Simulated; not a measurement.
Reactions of CH5FOSiTe (`O[SiH2]C(F)[TeH]`).

Computed with an electronic-structure code on PBE0-D4/def2-TZVP structures; ΔE is electronic, products minus reactants. CCSD(T)/CBS is the MP2 limit (def2-TZVPP, def2-QZVPP) plus CCSD(T) − MP2 in def2-TZVPP, frozen cores. This one scheme is used for every species. def2 core potentials past Kr. For Ga, Te outer-core shells are correlated without core-valence functions, which leaves a few kJ/mol of doubt a bond. Scalar relativity is left out up to krypton. Each species was taken in one conformer, which may not be the lowest.

(1) Order these by ΔE at CCSD(T)/CBS, lowest first. (Estimate.)
A. `O[SiH2]C(F)[TeH]` + `N=C(N)S` → `N=C(S)N[SiH2]O` + `FC[TeH]`
B. `O[SiH2]C(F)[TeH]` + `[NH2][GaH][O][SiH3]` → `[NH2][GaH][O][SiH2]O` + `FC([SiH3])[TeH]`
C. `O[SiH2]C(F)[TeH]` + `CC=S` → `CC(=S)[SiH2]O` + `FC[TeH]`
D. `O[SiH2]C(F)[TeH]` + `CN[SiH3]` → `CN([SiH3])[SiH2]O` + `FC[TeH]`
E. `O[SiH2]C(F)[TeH]` + CH₃OH → `COC(F)[TeH]` + silanol
F. `O[SiH2]C(F)[TeH]` + NH₃ → `NC(F)[TeH]` + silanol
G. `O[SiH2]C(F)[TeH]` + `NB(O)CO` → `N[SiH2]C(F)[TeH]` + `OCB(O)O`
H. `O[SiH2]C(F)[TeH]` + HCl → `O[SiH2]C(F)Cl` + H₂Te

Largest T1 diagnostic: 0.016, for `CC=S`.

Results:

(1) D (-18.7 kcal/mol), A (-14.9 kcal/mol), B (-5.0 kcal/mol), C (-3.1 kcal/mol), G (-1.1 kcal/mol), H (+6.8 kcal/mol), E (+10.0 kcal/mol), F (+12.1 kcal/mol).

Wall times of runs on species here: CCSD(T)/def2-TZVPP single point (22 runs), 0.25 s to 5.2 min each. They ran on 2 to 4 threads of various AMD EPYC, Arm Neoverse and Intel Xeon processors (where recorded), plus one NVIDIA H100 GPU for 3 of the runs. Some shared hosts and GPUs; development build.
